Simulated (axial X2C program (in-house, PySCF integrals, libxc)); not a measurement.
**What spin–orbit coupling does to McF**

Computed with an in-house relativistic program for diatomic molecules. Spin-free means the one-electron spin-free X2C Hamiltonian; two-component (2c) means X2C with spin–orbit coupling and atomic mean-field two-electron Coulomb and Gaunt terms, so the difference of the two also holds small scalar two-electron terms. Basis: Mc dyall-cv3z [14s16p11d8f1g], F dyall-av3z [7s6p3d2f] (cores contracted in-house); Gaussian nuclei, density fitting, unrestricted open shells. Masses: Mc 290 u (mass number), F 18.998 u.

Spin-free state: M_S = 1, Λ = 0 (beyond evenly filled blocks: π+α, π-α); fragments Mc + F.

```json
{"level": "PBE0", "Re (Å)": "2.142", "ωe (cm⁻¹)": "512.3", "De (eV)": "3.743", "μ (D)": "-4.14"}
{"level": "HF", "Re (Å)": "2.139", "ωe (cm⁻¹)": "518.8", "De (eV)": "1.627", "μ (D)": "-4.87"}
{"level": "MP2", "Re (Å)": "2.141", "ωe (cm⁻¹)": "518.8", "De (eV)": "3.947", "μ (D)": "n/a"}
{"level": "CCSD", "Re (Å)": "2.140", "ωe (cm⁻¹)": "523.0", "De (eV)": "3.525", "μ (D)": "n/a"}
{"level": "CCSD(T)", "Re (Å)": "2.144", "ωe (cm⁻¹)": "517.5", "De (eV)": "n/a", "μ (D)": "n/a"}
{"level": "BLYP", "Re (Å)": "2.189", "ωe (cm⁻¹)": "474.8", "De (eV)": "4.275", "μ (D)": "-4.01"}
```

Correlated methods: 22 electrons correlated (number of frozen shells: Mc 6 s, 5 p, 3 d, 2 f; F 1 s), 246 virtual spin orbitals or spinors in MP2, 110 natural virtuals in coupled cluster.

Dipoles are positive if F is the positive end.

Two-component determinant lowest at the distance of the search:

Ω = 0 (closed shell); fragments Mc + F.

| level | Re (Å) | ωe (cm⁻¹) | De (eV) | μ (D) |
| --- | --- | --- | --- | --- |
| PBE0 | 2.301 | 392.5 | 4.125 | -6.49 |
| HF | 2.331 | 374.8 | 2.237 | -7.63 |
| MP2 | 2.289 | 400.4 | 4.437 | n/a |
| CCSD | 2.298 | 397.1 | 4.001 | n/a |
| CCSD(T) | 2.297 | 397.4 | n/a | n/a |
| BLYP | 2.348 | 366.5 | 4.529 | -6.25 |

(1) From the two tables, how do the constants change at the CCSD(T) level (2c against spin-free)?

The state is one determinant whose occupation by symmetry is held fixed; it was picked as the lowest of a PBE0 search that is not exhaustive. Closed shells are restricted here (equal orbitals for both partners); the stretched side of such a curve lies too high. Dissociation energies refer to the lowest single-determinant-based atoms at the same level and basis. De is not given where an atomic determinant may have missed its ground term or J level, or where the truncated virtual space spoils (T). CCSD and (T) use frozen natural virtuals with an MP2 correction for the truncation; (T) itself is uncorrected, so its De runs slightly low. In 2c an atomic determinant is not the ground J level, so De misses part of the atomic spin–orbit lowering. This holds for PBE0, BLYP. PBE0 can misorder states that lie within some tenths of an eV, so this need not be the ground state of the molecule. The nearest other spin-free determinant of the search, M_S = 0, Λ = 2, lies 0.77 eV up at the distance of the search. Without a current term, density functionals place determinants with orbital angular momentum somewhat too high. The 2c closed shell (π1/2)² is the Ω = 0⁺ component of the spin-free π² triplet, mixed with the ¹Σ⁺ state; no single spin-free determinant represents it. Some points did not converge and are left out. The stretched end of a curve changes character and is left out.

## Answers

(1) At the CCSD(T) level Re goes up by 0.153 Å and ωe drops by 120.1 cm⁻¹.

Time and hardware: 10 timed runs behind this (inputs of 2 atoms) took 5.2 s to 6.1 min of wall time each (median 12 s), on one thread of Intel Xeon at 2.3 GHz. The hosts were shared with other jobs, which can slow a run.
